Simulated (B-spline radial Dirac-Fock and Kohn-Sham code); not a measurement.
# Magnetic form factor of the 5d shell of Pu²⁵⁺

System: plutonium as Pu²⁵⁺, 1s2 2s2 2p6 3s2 3p6 3d10 4s2 4p6 4d10 4f14 5s2 5p6 5d1.

Input file task.json (cfg lists n, l and occupation; rrms is the nuclear radius in fm):

```json
{"items": [{
  "Z": 94,
  "q": 25,
  "cfg": [[1, 0, 2], [2, 0, 2], [2, 1, 6], [3, 0, 2], [3, 1, 6], [3, 2, 10], [4, 0, 2], [4, 1, 6], [4, 2, 10], [4, 3, 14], [5, 0, 2], [5, 1, 6], [5, 2, 1]],
  "A": 244,
  "rrms": 5.8948,
  "do": ["scatter"],
  "s": [0.0, 0.09, 0.11, 0.14, 0.17, 0.21, 0.25, 0.31, 0.38, 0.47, 0.58, 0.71, 0.87, 1.07, 1.32, 1.62, 1.99, 2.45, 3.01, 3.69, 4.54, 5.57, 6.84],
  "pz": [0, 0.1, 0.14, 0.19, 0.27, 0.38, 0.53, 0.74, 1.0, 1.4, 2.0, 2.8, 3.9, 5.5, 7.6, 11.0, 15.0, 21.0, 29.0, 41.0, 57.0],
  "hv_scatter": [2000, 5000, 8047.8, 10000, 20000, 30000, 100000, 1000000]
}]}
```

Launch: `python xray_run.py task.json out`

Method: configuration-average Dirac-Fock orbitals. Computed with a B-spline atomic structure program. ⟨j_K⟩ is the integral of the 5d radial density with the spherical Bessel function j_K(4πsr), s = sin θ/λ.

```
s (Å⁻¹)     ⟨j0⟩    ⟨j2⟩    ⟨j4⟩
      0   1.0000  0.0000  0.0000
   0.09   0.9649  0.0139  0.0001
   0.11   0.9480  0.0206  0.0001
   0.14   0.9168  0.0328  0.0004
   0.17   0.8794  0.0471  0.0008
   0.21   0.8210  0.0691  0.0018
   0.25   0.7545  0.0933  0.0035
   0.31   0.6444  0.1314  0.0077
   0.38   0.5089  0.1739  0.0157
   0.47   0.3402  0.2175  0.0314
   0.58   0.1672  0.2436  0.0575
   0.71   0.0325  0.2317  0.0920
   0.87  -0.0312  0.1704  0.1254
   1.07  -0.0124  0.0749  0.1342
   1.32   0.0406  0.0009  0.0969
```

Radial moments of the shell: ⟨r²⟩ = 0.5966, ⟨r⁴⟩ = 0.4939, ⟨r⁶⟩ = 0.5208 in powers of bohr.
